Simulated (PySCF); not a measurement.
Here is a job for PySCF.
```python
from pyscf import gto, scf, dft

mol = gto.Mole()
mol.atom = '''
    C    -0.997108    1.090205   -0.357469
    C     0.280088    1.341219   -0.243149
    Si    1.123122   -0.341860    0.217852
    C    -0.580437   -1.155179    0.165158
    C    -1.511515   -0.238272   -0.147554
    H     0.773235    2.284809   -0.375574
    H     1.725285   -0.298663    1.548629
    H     2.035660   -0.794672   -0.829844
    H    -0.836088   -2.188114    0.347207
    H    -2.567972   -0.445164   -0.242269
'''
mol.basis = '6-31g'
mol.charge = 0
mol.spin = 1
mol.verbose = 4
mol.build()

mf = dft.UKS(mol)
mf.xc = 'pbe0'
mf.kernel()
```

**Question.** Estimate the dipole moment that PBE0/6-31G (PySCF) returns for this input.

**Answer.** 1.04 D

**Question.** What is the computed nuclear repulsion energy (PBE0/6-31G)?

**Answer.** 191.7179 Eh

**Question.** Estimate the <S^2> that PBE0/6-31G returns for this input.

**Answer.** 0.771

**Question.** What is the computed Mulliken (on the basis functions themselves) charges in atom order (PBE0/6-31G)?

**Answer.** C1 0.12, C2 -0.56, Si3 0.72, C4 -0.49, C5 -0.16, H6 0.19, H7 -0.09, H8 -0.09, H9 0.17, H10 0.19

**Question.** Estimate the total energy that PBE0/6-31G returns for this input.

**Answer.** -444.395147 Ha

These values belong to the state on which the SCF converged, which isn't shown to be the lowest.
